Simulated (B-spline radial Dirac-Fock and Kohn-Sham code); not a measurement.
Calculated with a radial finite-basis atomic code, using Dirac-Fock energy differences between relaxed states, corrected for Breit and QED terms. Free atoms and ions in their tabulated ground configurations, energies from the vacuum level.

**Question.** Order these levels by binding energy, lowest first.
A. At 1s
B. U⁶⁺ 1s
C. No⁵⁺ 1s
D. Mt 1s
E. Fm⁶⁺ 1s
F. Ac⁺ 1s

**Answer.** A (95726.6 eV), F (106767.0 eV), B (115677.4 eV), E (142018.0 eV), C (149278.8 eV), D (177312.5 eV).
